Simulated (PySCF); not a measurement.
## Peak assignment

Geometry (Å), atoms numbered from 1 in this order:
```xyz
21

C     2.668   -0.828    0.961
O     1.866    0.277    0.646
Si    0.773    0.451   -0.529
C    -0.688   -0.758   -0.453
C    -1.676   -0.559   -1.609
Si   -1.616   -0.722    1.231
C     0.186    2.251   -0.119
F    -0.926    2.591   -0.811
F    -0.121    2.454    1.177
F     1.104    3.184   -0.436
H     3.341   -1.060    0.134
H     2.051   -1.703    1.171
H     3.252   -0.572    1.844
H     1.386    0.535   -1.859
H    -0.265   -1.764   -0.558
H    -2.485   -1.283   -1.549
H    -1.184   -0.679   -2.573
H    -2.110    0.437   -1.578
H    -0.660   -0.942    2.319
H    -2.574   -1.834    1.208
H    -2.332    0.540    1.383
```

No solvent model, non-relativistic Hamiltonian, equivalent nuclei averaged, a single conformation. Geometry from GFN2-xTB; σ from GIAO-PBE0/pcSseg-1; PySCF 2.14.

Referencing at the same level of theory: TMS for 13C (186.93 ppm) and 1H (31.72 ppm).

(1) Assign these signals to the numbered atoms. 13C{1H} NMR (computed): δ 137.5 (C), 53.0 (CH3), 10.6 (CH3), 1.1 (CH).

(2) Assign these signals to the numbered atoms. 1H NMR (400 MHz, computed): δ 4.99 (m, 1H), 4.02 (d, 3H), 3.84 (s, 3H), 1.26 (d, 3H), 0.52 (m, 1H).

Answers

(1) 
| δ (ppm) | atoms | environment | reason |
| --- | --- | --- | --- |
| 137.5 | C7 | CF3 carbon | 3 electronegative neighbours deshield it |
| 53.0 | C1 | methyl carbon bonded to O | deshielded by the electronegative neighbour |
| 10.6 | C5 | methyl carbon | saturated and bonded to C and H only |
| 1.1 | C4 | sp3 CH bonded to 2 Si | an electropositive neighbour leaves it electron-rich and shielded |

(2) 
4.99 → H14, hydrogen on a silicon bonded to 2 C, O
4.02 → H19/H20/H21, hydrogen on a silicon bonded to C
3.84 → H11/H12/H13, hydrogen on a methyl carbon bonded to O: its carbon carries O, hence the downfield position
1.26 → H16/H17/H18, hydrogen on a methyl carbon
0.52 → H15, hydrogen on an sp3 CH bonded to 2 Si: an electropositive neighbour shields it, as in TMS itself

Splittings by 19F in the carbon and heteronuclear signals aren't shown, as no couplings were computed. Shifts are as computed. Against solution values, carbons near 30 ppm lie about +3 ppm off and those near 130 ppm about +5 ppm. Of 1211 compounds with measured shifts, 218 miss one by over three times the rms of a fit or turn the order of signals round; such compounds aren't used in these exercises. No couplings were computed; multiplicities are counted from neighbouring protons, with m where these are inequivalent, close in shift, in a saturated or five-membered ring or joined by F or P, and br s for small geminal =CH2 splittings.

Time and hardware: the PBE0/pcSseg-1 NMR shielding run behind this (21 atoms in its input) needed 89 s of wall time on one thread of AMD EPYC 7R13, with a peak memory of 1.1 GiB. The host was shared, so the time is rough.
